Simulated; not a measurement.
Values are calculated unless marked as measured or tabulated.
Coulomb parameter of the 6d shell of neutral dubnium in the model configuration [Rn] 5f14 6d4 7s1, as a second difference U = [E(n + 0.25) + E(n - 0.25) - 2 E(n)] / (0.25)^2 with all orbitals relaxed. "Bare": the charge of the atom changes with n. "Screened": the 7s shell takes up the change at fixed total charge, which measures U(6d,6d) + U(7s,7s) - 2 U(6d,7s). Code: a radial shooting solver on a logarithmic mesh with Libxc functionals. Model: scalar-relativistic Kohn-Sham, PBE, spin-unpolarised, spherical densities, point nucleus.

case                      configuration  E - E(n) (eV)
start                 [Rn] 5f14 6d4 7s1          0.000
bare +0.25         [Rn] 5f14 6d4.25 7s1         -0.440
bare -0.25         [Rn] 5f14 6d3.75 7s1          0.825
screened +0.25  [Rn] 5f14 6d4.25 7s0.75          0.920
screened -0.25  [Rn] 5f14 6d3.75 7s1.25         -0.912

U(bare) = 6.161 eV, U(screened by 7s) = 0.138 eV, against the Slater integral F0(6d,6d) = 9.411 eV with frozen orbitals. The step up makes a negative ion, whose loosely bound charge lowers the bare value.

Cost: 5 timed runs behind this needed 0.16 s of wall time each, on one thread (processor not recorded).
